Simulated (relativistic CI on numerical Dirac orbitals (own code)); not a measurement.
Radial Dirac CI calculation of At XLII.

Command:

```sh
python run_levels.py task.json out
```

Input:

```
atom At  Z=85  charge=41  electrons=44
nucleus A=210  rms_radius_fm=5.5391
hamiltonian dirac-coulomb  breit=on  qed=on  c_scale=1
orbitals kli  potential=per-configuration
slater_scale 1
correlation none
mixing on
grid step=0.0125 r_max=3.5
scf mixing=0.4 start=green max_iterations=69 tolerance=2e-08 node_fill=50
configurations
  [Kr] 4d8
  [Kr] 4d7 4f
  [Ar] 3d10 4s2 4p5 4d9
end
```

Output:

```
SCF 1: [Kr] 4d8
 iter      energy (Ha)   residual   last orbital (Ha)
    1    -21591.525636   8.18e+00   -124.46014
    2    -21800.441866   4.48e+00    -99.30745
    3    -21871.195379   2.55e-01    -74.50687
    4    -21873.674720   1.77e-01    -75.21186
    5    -21873.069239   1.66e-03    -74.24300
    6    -21873.065582   4.32e-04    -74.24258
    7    -21873.065693   1.82e-05    -74.24058
    8    -21873.065743   6.16e-07    -74.24066
    9    -21873.065743   5.73e-07    -74.24066
   10    -21873.065741   1.46e-08    -74.24066
SCF 2: [Kr] 4d7 4f
 iter      energy (Ha)   residual   last orbital (Ha)
    1    -21578.754957   8.17e+00   -117.25530
    2    -21789.746632   4.47e+00    -90.48637
    3    -21861.033776   2.56e-01    -65.15101
    4    -21863.603760   1.83e-01    -65.81272
    5    -21862.979774   3.03e-03    -64.80896
    6    -21862.986963   8.80e-04    -64.82056
    7    -21862.985030   3.67e-05    -64.81631
    8    -21862.985151   1.04e-06    -64.81651
    9    -21862.985150   7.39e-07    -64.81651
   10    -21862.985147   2.72e-08    -64.81650
   11    -21862.985147   7.46e-10    -64.81650
SCF 3: [Ar] 3d10 4s2 4p5 4d9
 iter      energy (Ha)   residual   last orbital (Ha)
    1    -21578.214682   8.18e+00   -124.46014
    2    -21788.580641   4.48e+00    -99.29565
    3    -21859.833620   2.55e-01    -74.52817
    4    -21862.305735   1.77e-01    -75.24811
    5    -21861.710254   2.07e-03    -74.27634
    6    -21861.705144   3.99e-04    -74.27406
    7    -21861.705076   3.19e-05    -74.27168
    8    -21861.705175   8.25e-07    -74.27184
    9    -21861.705175   8.32e-07    -74.27184
   10    -21861.705172   1.30e-08    -74.27183
orbital energies (Ha): 3p3/2 -185.0930  3d3/2 -167.3634  3d5/2 -162.9008  4s -94.4305  4p1/2 -89.6095  4p3/2 -83.1572  4d3/2 -75.5524  4d5/2 -74.2407
configuration averages (Ha): Dirac-Coulomb, Breit, QED
  4p6 4d8                     -21873.065741   27.451066   19.432032
  4p6 4d7 4f                  -21862.985147   27.411331   19.431673
  4p5 4d9                     -21861.705172   27.392146   19.420934
levels: no., configuration, term, J, E (cm-1), weight
   1 4p6 4d8                3F   4                0.0  0.86
   2 4p6 4d8                1D   2            34607.4  0.49
   3 4p6 4d8                3P   0           112550.7  0.51
   4 4p6 4d8                3F   3           284287.4  1.00
   5 4p6 4d8                3P   2           321269.4  0.51
   6 4p6 4d8                3P   1           338321.3  1.00
   7 4p6 4d8                1G   4           343737.8  0.86
   8 4p6 4d8                3F   2           598017.6  0.60
   9 4p6 4d8                1S   0           694071.9  0.51
  10 4p6 4d7 4f             3G*  4          1944874.2  0.25
  11 4p6 4d7 4f             3D*  3          1947191.8  0.23
  12 4p6 4d7 4f             5G*  5          1955971.1  0.33
  13 4p5 4d9                1D*  2          1956069.1  0.23
  14 4p6 4d7 4f             3P*  2          1975365.1  0.19
lowest total energy -21827.364732 Ha
end: converged
```

Against the reference input this run has: node fill of the KLI weights 50. The reference run ends at -21827.978848 Ha with Breit and QED terms. The iteration limit was 69 against 150. This setting is bad on purpose; its numbers may not be properties of the ion.
